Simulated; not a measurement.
Neutral curium inside a hard spherical wall (all orbitals vanish at R), configuration held at [Rn] 5f7 6d1 7s2 and not refilled when levels cross. All-electron calculation, scalar-relativistic Kohn-Sham, PBEsol, spin-polarised, spherical densities, point nucleus; open shells are filled with parallel spins first (spin-orbit coupling, left out, can overturn this in heavy ions). Program: a radial shooting solver on a logarithmic mesh with Libxc functionals. Eigenvalues in eV for spin up, with the zero of energy where the potential of the charges vanishes at infinity; a dash marks a level that is unbound or too diffuse for the functional's potential to be trusted. A positive occupied level is held by the wall or, in an anion where self-interaction has pushed it up, behind a barrier. The pressure on the wall is -dE/dV.

[
 {"R (bohr)": "free", "E (hartree)": "-31218.5135", "kinetic (hartree)": "37502.630", "e(6p)": "-27.001", "e(5f)": "-8.155", "e(7s)": "-4.840", "e(6d)": "-2.480", "e(7p, empty)": "-1.192", "e(7d, empty)": "-", "pressure (GPa)": "0"},
 {"R (bohr)": "20", "E (hartree)": "-31218.5135", "kinetic (hartree)": "37502.630", "e(6p)": "-27.001", "e(5f)": "-8.155", "e(7s)": "-4.840", "e(6d)": "-2.480", "e(7p, empty)": "-1.191", "e(7d, empty)": "0.710", "pressure (GPa)": "< 0.0001"},
 {"R (bohr)": "12", "E (hartree)": "-31218.5132", "kinetic (hartree)": "37502.632", "e(6p)": "-26.976", "e(5f)": "-8.130", "e(7s)": "-4.823", "e(6d)": "-2.459", "e(7p, empty)": "-1.103", "e(7d, empty)": "1.959", "pressure (GPa)": "0.00397"},
 {"R (bohr)": "8", "E (hartree)": "-31218.4997", "kinetic (hartree)": "37502.736", "e(6p)": "-26.434", "e(5f)": "-7.579", "e(7s)": "-4.373", "e(6d)": "-1.971", "e(7p, empty)": "-0.043", "e(7d, empty)": "5.835", "pressure (GPa)": "0.506"},
 {"R (bohr)": "6", "E (hartree)": "-31218.4094", "kinetic (hartree)": "37503.226", "e(6p)": "-24.826", "e(5f)": "-5.913", "e(7s)": "-2.545", "e(6d)": "-0.360", "e(7p, empty)": "3.417", "e(7d, empty)": "13.628", "pressure (GPa)": "6.94"},
 {"R (bohr)": "5", "E (hartree)": "-31218.2137", "kinetic (hartree)": "37504.125", "e(6p)": "-22.939", "e(5f)": "-3.876", "e(7s)": "0.526", "e(6d)": "1.868", "e(7p, empty)": "8.720", "e(7d, empty)": "23.340", "pressure (GPa)": "30.9"},
 {"R (bohr)": "3.5", "E (hartree)": "-31216.5628", "kinetic (hartree)": "37511.323", "e(6p)": "-14.814", "e(5f)": "5.349", "e(7s)": "19.876", "e(6d)": "13.337", "e(7p, empty)": "37.851", "e(7d, empty)": "66.367", "pressure (GPa)": "544"},
 {"R (bohr)": "3", "E (hartree)": "-31214.2513", "kinetic (hartree)": "37520.992", "e(6p)": "-6.730", "e(5f)": "14.067", "e(7s)": "41.682", "e(6d)": "25.178", "e(7p, empty)": "67.142", "e(7d, empty)": "104.54", "pressure (GPa)": "1850"}
]

Time and hardware: 8 timed runs behind this took 0.35 to 0.41 s of wall time each (median 0.38 s), on one thread (processor not recorded).
